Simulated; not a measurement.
The numbers below are computed, except where a source is named.
Question: Coulomb parameter of the 4d shell of the ruthenium ion Ru2+ in the model configuration [Kr] 4d5 5s1, as a second difference U = [E(n + 0.5) + E(n - 0.5) - 2 E(n)] / (0.5)^2 with all orbitals relaxed. "Bare": the charge of the atom changes with n. "Screened": the 5s shell takes up the change at fixed total charge, which measures U(4d,4d) + U(5s,5s) - 2 U(4d,5s). Level of theory: scalar-relativistic Kohn-Sham, PBE, spin-unpolarised, spherical densities, finite nucleus; Fermi nuclear charge, rms radius 4.4809 fm (a radial shooting solver on a logarithmic mesh with Libxc functionals). Estimate both.

Answer: U(bare) = 12.924 eV, U(screened by 5s) = 1.892 eV, against the Slater integral F0(4d,4d) = 16.773 eV with frozen orbitals.

Run times: 5 timed runs behind this took 0.11 s of wall time each, on one thread (processor not recorded).
